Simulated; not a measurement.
Consider the formal exchange of groups at the Se–C bond: `C=C=C[SeH]` + `BF` → `FB[SeH]` + `C=C=C`.

Computed with an electronic-structure code on PBE0-D4/def2-TZVP structures; ΔE is electronic, products minus reactants. CCSD(T)/CBS is the MP2 limit (def2-TZVPP, def2-QZVPP) plus CCSD(T) − MP2 in def2-TZVPP, frozen cores. This one scheme is used for every species. Functionals use def2-TZVPP. For Se outer-core shells are correlated without core-valence functions, which leaves a few kJ/mol of doubt a bond. Scalar relativity is left out up to krypton. One conformer a species, not always the lowest.

```json
{"level": "LDA (SPW92)", "ΔE (kJ/mol)": "-128.5", "difference from CCSD(T)/CBS": "-9.6"}
{"level": "PBE-D4", "ΔE (kJ/mol)": "-120.1", "difference from CCSD(T)/CBS": "-1.2"}
{"level": "revPBE-D4", "ΔE (kJ/mol)": "-116.0", "difference from CCSD(T)/CBS": "2.9"}
{"level": "B97M-V", "ΔE (kJ/mol)": "-125.1", "difference from CCSD(T)/CBS": "-6.2"}
{"level": "r2SCAN0-D4", "ΔE (kJ/mol)": "-124.5", "difference from CCSD(T)/CBS": "-5.6"}
{"level": "CAM-B3LYP-D4", "ΔE (kJ/mol)": "-116.8", "difference from CCSD(T)/CBS": "2.1"}
{"level": "revPBE", "ΔE (kJ/mol)": "-120.0", "difference from CCSD(T)/CBS": "-1.1"}
{"level": "r2SCANh", "ΔE (kJ/mol)": "-125.5", "difference from CCSD(T)/CBS": "-6.6"}
{"level": "BHLYP", "ΔE (kJ/mol)": "-118.7", "difference from CCSD(T)/CBS": "0.2"}
{"level": "CAM-B3LYP", "ΔE (kJ/mol)": "-118.9", "difference from CCSD(T)/CBS": "0.0"}
{"level": "CCSD(T)/def2-SVP", "ΔE (kJ/mol)": "-121.5", "difference from CCSD(T)/CBS": "-2.6"}
{"level": "MP2/def2-TZVPP", "ΔE (kJ/mol)": "-112.6", "difference from CCSD(T)/CBS": "6.3"}
{"level": "CCSD/def2-TZVPP", "ΔE (kJ/mol)": "-116.3", "difference from CCSD(T)/CBS": "2.6"}
{"level": "CCSD(T)/def2-TZVPP", "ΔE (kJ/mol)": "-115.6", "difference from CCSD(T)/CBS": "3.3"}
{"level": "MP2/def2-QZVPP", "ΔE (kJ/mol)": "-114.1", "difference from CCSD(T)/CBS": "4.8"}
{"level": "MP2/CBS(def2)", "ΔE (kJ/mol)": "-115.9", "difference from CCSD(T)/CBS": "3.0"}
{"level": "CCSD(T)/CBS", "ΔE (kJ/mol)": "-118.9", "difference from CCSD(T)/CBS": "0"}
```

Q: What do rigid-rotor, harmonic-oscillator terms from PBE0-D4/def2-TZVP frequencies (298.15 K, 1 bar) make of the CCSD(T)/CBS value? (Estimate.)

A: Computed: ΔZPE = +6.2 kJ/mol, ΔH = -114.3 kJ/mol, ΔS = -14 J/(mol·K), ΔG = -110.2 kJ/mol.

Largest T1 diagnostic among the species: 0.013.

Leaving LDA and LC-ωPBE aside and taking each functional with its dispersion term where it has one, the values, not all of them listed here, spread over 12.9 kJ/mol, from B97M-V to BLYP-D4. LDA lies −6.4 kJ/mol from PBE without D4. The D4 term adds +3.3 kJ/mol with B3LYP and +1.9 kJ/mol with PBE0; it sums over pairs of atoms, weighted by their polarisabilities, and B3LYP, whose exchange is more repulsive, gets the larger term.

B3LYP here is the variant with VWN-RPA as its local correlation; programs differ in this.

CCSD(T)/CBS has its own doubt, a few kJ/mol and more with outer-core shells, so smaller differences from it don't rank the levels.

Wall-clock times of runs on species here (4 to 8 atoms): revPBE-D4/def2-TZVPP single point (4 runs), 0.3 to 2.5 s each; PBE-D4/def2-TZVPP single point (4 runs), 0.4 to 3 s each; B3LYP-D4/def2-TZVPP single point (4 runs), 0.45 to 5.5 s each; r2SCAN0-D4/def2-TZVPP single point (4 runs), 0.6 to 6 s each; CCSD(T)/def2-TZVPP single point (4 runs), 0.8 s to 1.9 min each; CCSD(T)/def2-QZVPP single point (2 runs), 4.8 s to 1.9 min each. They ran on 2 to 4 threads of Arm Neoverse V1 (where recorded). Some hosts were shared with other jobs. The program was a development build.
